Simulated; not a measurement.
Reactions of `O=[C](O)[GeH3]`.

Gas-phase electronic energies from the program, PBE0-D4/def2-TZVP geometries. CCSD(T)/CBS is the MP2 limit (def2-TZVPP, def2-QZVPP) plus CCSD(T) − MP2 in def2-TZVPP, frozen cores. This one scheme is used for every species, atoms too. DFT in def2-TZVPP. Open shells (•) are unrestricted, without spin–orbit coupling. Spin–orbit coupling would lower the free atoms: a little for C, O; clearly for Ge. def2 core potentials past Kr. Bonds to Ge, Y are less sure, by a few kJ/mol each and by 10 to 20 or more in all where they break to atoms, as the def2 sets lack core-valence functions. Scalar relativity is left out up to krypton. Each species was taken in one conformer, which may not be the lowest.

```json
{"reaction": "`O=[C](O)[GeH3]` + `C[O][Y]([OH])[OH]` → `[CH3][GeH2][C](=O)O` + `[OH][Y]([OH])[OH]`", "r2SCAN-D4 (kcal/mol)": "-20.0", "CCSD(T)/CBS(def2) (kcal/mol)": "-21.8"}
{"reaction": "`O=[C](O)[GeH3]` → C• + Ge• + 4 H• + 2 O•", "r2SCAN-D4 (kcal/mol)": "682.9", "CCSD(T)/CBS(def2) (kcal/mol)": "680.4"}
{"reaction": "`O=[C](O)[GeH3]` → `O=[C]O`• + `[GeH3]`•", "r2SCAN-D4 (kcal/mol)": "72.6", "CCSD(T)/CBS(def2) (kcal/mol)": "79.4"}
{"reaction": "`O=[C](O)[GeH3]` + `CCS[SiH2]Cl` → `Cl[SiH2][S][GeH3]` + `CCC(=O)O`", "r2SCAN-D4 (kcal/mol)": "-25.5", "CCSD(T)/CBS(def2) (kcal/mol)": "-25.3"}
{"reaction": "`O=[C](O)[GeH3]` + `C=C(C)[SiH3]` → `[SiH3][GeH3]` + `C=C(C)C(=O)O`", "r2SCAN-D4 (kcal/mol)": "-11.6", "CCSD(T)/CBS(def2) (kcal/mol)": "-9.8"}
{"reaction": "`O=[C](O)[GeH3]` + `BO` → `BO[C](=O)[GeH3]` + H₂O", "r2SCAN-D4 (kcal/mol)": "10.0", "CCSD(T)/CBS(def2) (kcal/mol)": "7.5"}
{"reaction": "`O=[C](O)[GeH3]` + H₂ → `O=[CH][GeH3]` + H₂O", "r2SCAN-D4 (kcal/mol)": "9.0", "CCSD(T)/CBS(def2) (kcal/mol)": "4.2"}
{"reaction": "`O=[C](O)[GeH3]` + `CO[SiH3]` → `CO[SiH2][GeH3]` + `O=CO`", "r2SCAN-D4 (kcal/mol)": "-8.6", "CCSD(T)/CBS(def2) (kcal/mol)": "-7.9"}
{"reaction": "`O=[C](O)[GeH3]` → `[GeH2]` + `O=CO`", "r2SCAN-D4 (kcal/mol)": "39.0", "CCSD(T)/CBS(def2) (kcal/mol)": "35.6"}
{"reaction": "`O=[C](O)[GeH3]` + `[CH3][GeH3]` → `O=C(O)[CH2][GeH3]` + GeH₄", "r2SCAN-D4 (kcal/mol)": "-2.7", "CCSD(T)/CBS(def2) (kcal/mol)": "-2.4"}
```

Largest T1 diagnostic: 0.022, for `O=[C]O`•.

Wall-clock times of runs on species here (2 to 12 atoms): PBE0-D4/def2-TZVPP single point (24 runs), 0.05 to 4.3 s each on 2 to 4 threads; r2SCAN-D4/def2-TZVPP single point (24 runs), 0.2 to 6.5 s each on 2 to 4 threads; PBE0-D4/def2-TZVP relaxation (24 runs), 0.15 s to 2.2 min each on 2 to 4 threads; CCSD(T)/def2-QZVPP single point (8 runs), 0.15 s to 8 min each on 2 threads; CCSD(T)/def2-TZVPP single point (24 runs), 0.1 s to 5.6 min each on 2 to 4 threads; PBE0-D4/def2-TZVP vibrational analysis (21 runs), 0.15 s to 3 min each on 2 to 4 threads. They ran on various AMD EPYC, Arm Neoverse and Intel Xeon processors (where recorded). Some hosts were shared, so the times are rough. The program was a development build.
